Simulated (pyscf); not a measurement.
Elementary routes open to HO–Al (SMILES [OH][Al]) [singlet] + HO–SiH₃ (SMILES O[SiH3]) in the gas phase (singlet surface):
A. HO–Al(OH)–SiH₃ (SMILES [OH][Al]([OH])[SiH3]) (O–Si broken; Al–O, Al–Si formed)
B. HO–AlH–O–SiH₃ (SMILES [OH][AlH][O][SiH3]) (H–O broken; Al–O, Al–H formed)

Single points on ωB97X-D3(BJ)/def2-SVP structures (PySCF, gas phase).

Task: Rank the routes by free-energy barrier at 1200 K, lowest first, for ωB97M-D3(BJ)/def2-TZVP energies (ideal gas, 1 atm, RRHO with modes under 100 cm⁻¹ raised to 100, one conformer, R ln 2 for chiral ones without a mode under 150 cm⁻¹).

Result: A (54.5 kcal/mol), B (57.7 kcal/mol)

Route A is the fastest of these, ahead of the next by 3.3 kcal/mol. The most stable products are those of B (ΔG = -12.9 kcal/mol), whose barrier is 3.3 kcal/mol higher: the kinetic and the thermodynamic product differ. At 298 K A is still the fastest. A: On the reactant side the descent ends in an adduct with a Al–O contact (not fully relaxed), 9.1 kcal/mol under the separated species and 15.8 kcal/mol under the saddle at ωB97X-D3(BJ)/def2-TZVP. B: On the reactant side the descent ends in an adduct with a Al–O, O–Si contact, 13.0 kcal/mol under the separated species and 34.3 kcal/mol under the saddle at ωB97X-D3(BJ)/def2-TZVP. Only these routes are compared; each barrier is that of the saddle found, and lower ones may exist.
